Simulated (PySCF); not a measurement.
In(NH2tBu)H3, C4H14InN.
Bonds: In1–N2, N2–C3, C3–C4, C3–C5, C3–C6. Hydrogens: H18, H19, H20 on In1; H7, H8 on N2; H9, H10, H11 on C4; H12, H13, H14 on C5; H15, H16, H17 on C6.

Level of theory: PBE0-D3(BJ)/def2-SVP geometry optimisation, gas phase, def2 core potentials past Kr in PySCF.

Problem. List the bond lengths, angles and torsions at this level.

Solution. 
| bond | length (Å) |
| --- | --- |
| In1–N2 | 2.401 |
| In1–H18, In1–H19, In1–H20 | 1.745 |
| N2–C3 | 1.484 |
| N2–H7, N2–H8 | 1.022 |
| C3–C4, C3–C5, C3–C6 | 1.527 |
| C4–H9 and 8 like bonds | 1.101 |

Bonds in one row agree within 0.01 Å and their mean is given. A selection of angles:
| angle | degrees |
| --- | --- |
| N2–In1–H18 | 91.8 |
| N2–In1–H19 | 99.8 |
| H18–In1–H19 | 118.3 |
| H19–In1–H20 | 119.0 |
| In1–N2–C3 | 124.0 |
| In1–N2–H7 | 103.5 |
| C3–N2–H7 | 109.5 |
| H7–N2–H8 | 105.3 |
| N2–C3–C4 | 109.6 |
| N2–C3–C5 | 108.0 |
| C4–C3–C5 | 110.2 |
| C5–C3–C6 | 110.7 |
| C3–C4–H9 | 111.1 |
| H9–C4–H10 | 107.7 |
| C3–C5–H14 | 110.3 |
| H13–C5–H14 | 108.6 |

Dihedral angles: In1–N2–C3–C4 179° (antiperiplanar). The mirror-image conformer, all signs reversed, is as good.

Of the pairs four or more bonds apart, H7···H9 is among the closest relative to their van der Waals radii: 2.47 Å, 103 % of the sum of Bondi's values. N2 (nitrogen bonded to C, In and 2 H) is distorted tetrahedral (angles from 103.4° to 124.0°). In1 (indium bonded to N and 3 H) has angles from 91.8° to 119.0°.

Point group: near Cs, missed by 0.14 Å at most; the miss may be what the optimiser left on a soft mode. Whether it is a minimum is left open (no frequencies).

The PBE0-D3(BJ)/def2-SVP geometry optimisation behind this (20 atoms in its input) took 1.8 min (wall time) on one thread of Arm Neoverse V1, with a peak memory of 0.72 GiB. The host was shared with other jobs, which can slow a run.
